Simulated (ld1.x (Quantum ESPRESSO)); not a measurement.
**What one change does to a pseudopotential (At, PAW)**

ld1.x (Quantum ESPRESSO) 7.5 input, shortened:

```
&input
   title='At', zed=85., rel=1, dft='PBE', iswitch=3,
   config='[Xe] 4f14 5d10 6s2 6p3'
 /
 &inputp
   pseudotype=3, lpaw=.true., tm=.true., lloc=-2, rcloc=1.30,
   nlcc=.false.,
   which_augfun='BESSEL', rmatch_augfun=1.25
 /
6
5S  1  0   2.00   0.00  1.10  1.25  0.0
6S  2  0   2.00   0.00  1.10  1.25  0.0
5P  2  1   6.00   0.00  1.15  1.40  0.0
6P  3  1   3.00   0.00  1.15  1.40  0.0
5D  3  2  10.00   0.00  1.10  1.50  0.0
5D  3  2   0.00  -2.65  1.10  1.50  0.0
 &test
   configts(1)='5s2 5p6 5d10 6s2 6p3'
 /
```

All-electron outer shells of the reference configuration (PBE, scalar-relativistic, ld1.x):

```csv
shell,level (eV),outermost node (bohr),outermost maximum (bohr)
4f,-213.73,–,0.33
5s,-205.69,0.43,0.74
5p,-135.97,0.46,0.82
5d,-58.65,0.49,0.97
6s,-37.24,0.93,1.68
6p,-23.07,1.07,2.08
```

Change: waves 5p (bound): rcut 1.15, rcutus 1.78 bohr; 6p (bound): rcut 1.15, rcutus 1.78 bohr.

Cutoffs: the cutoffs (Ry, on a coarse ladder) from which the occupation-weighted sum of valence levels, in a spherical-Bessel basis at the reference potential, stays within 10 and 1 mRy of its value at 400 Ry; they do not see the model core or the augmentation charge, which bear on the density cutoff. Errors are all-electron minus pseudo energies relative to the spin-unpolarised reference configuration.

Task: Predict the effect on cutoff, ghosts and configuration errors.

Result: The potential gets softer (80 Ry and 140 Ry → 70 Ry and 120 Ry); the number of tests with a reliable result goes from 7 to 3 (the test run of the changed file stopped, so its transferability is not established); of the 3 tests that both files solve, the error grows in 2 and shrinks in 0 by more than 15 % and 0.3 meV (median size 12.1 → 12.0 meV); neither file shows a bound ghost. A larger radius leaves more room for a smooth pseudo-wave, so fewer plane waves are needed.

```csv
quantity,base,changed
"cutoff, loose",80 Ry,70 Ry
"cutoff, tight",140 Ry,120 Ry
loose cutoff by channel (10 mRy a level),"s 50 Ry, p 60 Ry, d 45 Ry","s 50 Ry, p 25 Ry, d 45 Ry"
bound ghosts,none,none
tests with a reliable result,7 of 7,3 of 7 (the test run stopped)
"error for 5s2 5p6 5d10 6s2 6p5, meV [ΔE -29.19 eV]",+13,+18
"error for 5s2 5p6 5d10 6s2 6p4, meV [ΔE -18.70 eV]",+8.3,+9.8
"error for 5s2 5p6 5d10 6s2 6p2, meV [ΔE 27.63 eV]",-12,-12
lowest overlap eigenvalue by channel,"s 0.18, p 0.11, d 0.68","s 0.18, p 0.64, d 0.68"
```

Timing: of two timed runs behind this, the shorter needed 3.5 s of wall time and the longer 4.3 s, on one thread (processor not recorded).
